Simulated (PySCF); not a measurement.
Al2(mu-Cl)2(F)4 (Al₂Cl₂F₄), SMILES [F][Al]([F])[Cl].[F][Al]([F])[Cl] (of the two monomers; the molecule is their bridged dimer), neutral, multiplicity 1. Atoms are numbered in the order given.

```xyz
8

Al     0.0000     0.0000     1.5809
Al     0.0000     0.0000    -1.5809
Cl     0.0000     1.6370     0.0000
F     -1.4488     0.0000     2.3729
F      1.4488     0.0000     2.3729
Cl     0.0000    -1.6370     0.0000
F     -1.4488     0.0000    -2.3729
F      1.4488     0.0000    -2.3729
```

The structure is a stationary point at B3LYP-D3(BJ)/def2-SVP. The isomer is the one that the SMILES or the coordinates give; other isomers of the formula were not compared.

Calculation: HF/def2-TZVP (PySCF).

Atomic charges (e):

```
atom  meta-Löwdin  Mulliken         IAO  Löwdin
----  -----------  --------  ----------  ------
Al1          1.41      1.08  (withheld)   -0.48
Al2          1.41      1.08  (withheld)   -0.48
Cl3         -0.23     -0.23  (withheld)    0.62
F4          -0.59     -0.42  (withheld)   -0.07
F5          -0.59     -0.42  (withheld)   -0.07
Cl6         -0.23     -0.23  (withheld)    0.62
F7          -0.59     -0.42  (withheld)   -0.07
F8          -0.59     -0.42  (withheld)   -0.07
```

Problem. Fill in the missing entries. (Estimate from the structure and the level; the computed values follow.)

Solution. 
- Al1, IAO: 1.52
- Al2, IAO: 1.52
- Cl3, IAO: -0.27
- F4, IAO: -0.63
- F5, IAO: -0.63
- Cl6, IAO: -0.27
- F7, IAO: -0.63
- F8, IAO: -0.63
